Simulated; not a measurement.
By single points with PBE-D3(BJ)/def2-SVP this is an excited spin state. This state lies 0.57 eV above the relaxed state of multiplicity 1.

**bisanthene `c1cc2cc3cccc4c5cccc6cc7cccc8c(c1)c2c(c34)c(c78)c65` (charge 0, multiplicity 3)**

The numbers are results of PBE-D3(BJ)/def2-SVP, not measurements.

- highest occupied spin orbital: -3.67 eV
- dipole moment: 0.00 D
- total energy: -1073.4617 Ha
- cost: roughly 2.2 core-minutes

Bonds (Å): C1–C2 1.398, C1–C22 1.399, C1–H29 1.101, C2–C3 1.420, C2–H30 1.101, C3–C4 1.416, C3–C23 1.445, C4–C5 1.416, C4–H31 1.101, C5–C6 1.420, C5–C25 1.445, C6–C7 1.398, C6–H32 1.101, C7–C8 1.399, C7–H33 1.101, C8–C9 1.424, C8–H34 1.098, C9–C10 1.456, C9–C25 1.429, C10–C11 1.424, C10–C28 1.429, C11–C12 1.399, C11–H35 1.098, C12–C13 1.398, C12–H36 1.101, C13–C14 1.420, C13–H37 1.101, C14–C15 1.416, C14–C28 1.445, C15–C16 1.416, C15–H38 1.101, C16–C17 1.420, C16–C27 1.445, C17–C18 1.398, C17–H39 1.101, C18–C19 1.399, C18–H40 1.101, C19–C20 1.424, C19–H41 1.098, C20–C21 1.456, C20–C27 1.429, C21–C22 1.424, C21–C23 1.429, C22–H42 1.098, C23–C24 1.439, C24–C25 1.439, C24–C26 1.426, C26–C27 1.439, C26–C28 1.439. Bond angles (°): C2–C1–C22 120.4, C2–C1–H29 120.0, C22–C1–H29 119.6, C1–C2–C3 120.5, C1–C2–H30 120.7, C3–C2–H30 118.9, C2–C3–C4 121.4, C2–C3–C23 119.4, C4–C3–C23 119.2, C3–C4–C5 122.2, C3–C4–H31 118.9, C5–C4–H31 118.9, C4–C5–C6 121.4, C4–C5–C25 119.2, C6–C5–C25 119.4, C5–C6–C7 120.5, C5–C6–H32 118.9, C7–C6–H32 120.7, C6–C7–C8 120.4, C6–C7–H33 120.0, C8–C7–H33 119.6, C7–C8–C9 121.4, C7–C8–H34 118.7, C9–C8–H34 119.9, C8–C9–C10 122.0, C8–C9–C25 118.7, C10–C9–C25 119.3, C9–C10–C11 122.0, C9–C10–C28 119.3, C11–C10–C28 118.7, C10–C11–C12 121.4, C10–C11–H35 119.9, C12–C11–H35 118.7, C11–C12–C13 120.4, C11–C12–H36 119.6, C13–C12–H36 120.0, C12–C13–C14 120.5, C12–C13–H37 120.7, C14–C13–H37 118.9, C13–C14–C15 121.4, C13–C14–C28 119.4, C15–C14–C28 119.2, C14–C15–C16 122.2, C14–C15–H38 118.9, C16–C15–H38 118.9, C15–C16–C17 121.4, C15–C16–C27 119.2, C17–C16–C27 119.4, C16–C17–C18 120.5, C16–C17–H39 118.9, C18–C17–H39 120.7, C17–C18–C19 120.4, C17–C18–H40 120.0, C19–C18–H40 119.6, C18–C19–C20 121.4, C18–C19–H41 118.7, C20–C19–H41 119.9, C19–C20–C21 122.0, C19–C20–C27 118.7, C21–C20–C27 119.3, C20–C21–C22 122.0, C20–C21–C23 119.3, C22–C21–C23 118.7, C1–C22–C21 121.4, C1–C22–H42 118.7, C21–C22–H42 119.9, C3–C23–C21 119.7, C3–C23–C24 119.4, C21–C23–C24 120.9, C23–C24–C25 120.4, C23–C24–C26 119.8, C25–C24–C26 119.8, C5–C25–C9 119.7, C5–C25–C24 119.4, C9–C25–C24 120.9, C24–C26–C27 119.8, C24–C26–C28 119.8, C27–C26–C28 120.4, C16–C27–C20 119.7, C16–C27–C26 119.4, C20–C27–C26 120.9, C10–C28–C14 119.7, C10–C28–C26 120.9, C14–C28–C26 119.4.
Charge 0, spin multiplicity 3.
